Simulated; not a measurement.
The numbers below are computed, except where a source is named.
Ionisation of Hs+, [Rn] 5f14 6d5 7s2, to Hs2+, [Rn] 5f14 6d5 7s1, under several functionals. Dirac Kohn-Sham, spin-unpolarised, spherical densities, finite nucleus; open shells are shared between the two j in proportion to 2j + 1; a radial shooting solver on a logarithmic mesh with Libxc functionals.

functional                                        E(Hs+) (hartree)  Exc (hartree)  IE (eV)  -e(HOMO) (eV)  <r> HOMO (bohr)  IE error (eV)
B86b exchange with PBE correlation                     -42863.2976      -654.8666   19.716         13.338            2.020         +1.516
exchange-only LDA                                      -42828.5319      -619.8019   18.778         12.268            2.036         +0.578
XLYP                                                   -42864.4239      -655.9883   19.630         13.192            2.027         +1.430
LDA (Slater exchange, Perdew-Zunger correlation)       -42840.3575      -631.7294   19.996         13.586            2.018         +1.796
LDA (Slater exchange, Perdew-Wang correlation)         -42840.3390      -631.7105   19.989         13.584            2.017         +1.789
AM05                                                   -42841.6346      -633.0209   19.698         13.344            2.015         +1.498
BP86                                                   -42864.5880      -656.1660   19.866         13.465            2.020         +1.666
HCTH/407                                               -42880.0584      -672.1293   19.769         13.557            2.004         +1.569
PBE                                                    -42860.8817      -652.4288   19.691         13.320            2.020         +1.491

NIST Atomic Spectra Database: 18.2 eV (semi-empirical). Closest: exchange-only LDA. The Delta-SCF values span 1.22 eV, the total energies 51.53 hartree. The highest occupied level is 6d5/2. Spin polarisation and multiplet splitting are left out, so open shells lie too high by an amount that depends on their filling. Sharing an open shell by 2j + 1 raises it above the true ground level by a part of the spin-orbit splitting, which enters the differences from NIST.

Beside tabulated values, note that spin-unpolarised runs miss the spin-polarisation part of the exchange energy of open shells.

Cost: 18 timed runs behind this took 0.22 to 0.25 s of wall time each (median 0.23 s), on one thread (processor not recorded).
